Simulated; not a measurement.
Reactions of C₄H₂Cl₂Si (`C#C[Si](Cl)(Cl)C#C`).

Computed with an electronic-structure code on PBE0-D4/def2-TZVP structures; ΔE is electronic, products minus reactants. CCSD(T)/CBS is the MP2 limit (def2-TZVPP, def2-QZVPP) plus CCSD(T) − MP2 in def2-TZVPP, frozen cores. This one scheme is used for every species, atoms too. Double bonds are as drawn, so ΔE can hold a change between cis and trans. Open shells (•) are unrestricted, without spin–orbit coupling. Spin–orbit coupling would lower the free atoms: a little for C, Cl, Si.

Task: Order these by ΔE at CCSD(T)/CBS, lowest first. (Best estimate.)
A. `C#C[Si](Cl)(Cl)C#C` → `Cl[Si]Cl` + `C#CC#C`
B. `C#C[Si](Cl)(Cl)C#C` + H–F → `C#C[Si](F)(Cl)Cl` + `C#C`
C. `C#C[Si](Cl)(Cl)C#C` + HCl → `C#C[Si](Cl)(Cl)Cl` + `C#C`
D. `C#C[Si](Cl)(Cl)C#C` + `C#N` → `C#CC#N` + `C#C[SiH](Cl)Cl`
E. `C#C[Si](Cl)(Cl)C#C` + CH₃OH → `C#COC` + `C#C[SiH](Cl)Cl`
F. `C#C[Si](Cl)(Cl)C#C` → 4 C• + 2 Cl• + 2 H• + Si•
G. `C#C[Si](Cl)(Cl)C#C` + CH₃SH → `C#CSC` + `C#C[SiH](Cl)Cl`
H. `C#C[Si](Cl)(Cl)C#C` + `C/C=C\F` → `C#C[Si](F)(Cl)Cl` + `C#C/C=C/C`

Result: H (-42.6 kcal/mol), B (-24.8 kcal/mol), C (-13.6 kcal/mol), D (+11.7 kcal/mol), G (+15.6 kcal/mol), E (+29.2 kcal/mol), A (+52.2 kcal/mol), F (+952.6 kcal/mol).

Largest T1 diagnostic: 0.015, for `C#CC#N`.

Wall-clock times of runs on species here (2 to 11 atoms): PBE0-D4/def2-TZVPP single point (17 runs), 0.15 to 8 s each; PBE0-D4/def2-TZVP vibrational analysis (15 runs), 1.2 s to 4.8 min each. They ran on 2 to 4 threads of various AMD EPYC, Arm Neoverse and Intel Xeon processors (where recorded). Some hosts were shared with other jobs. The program was a development build.
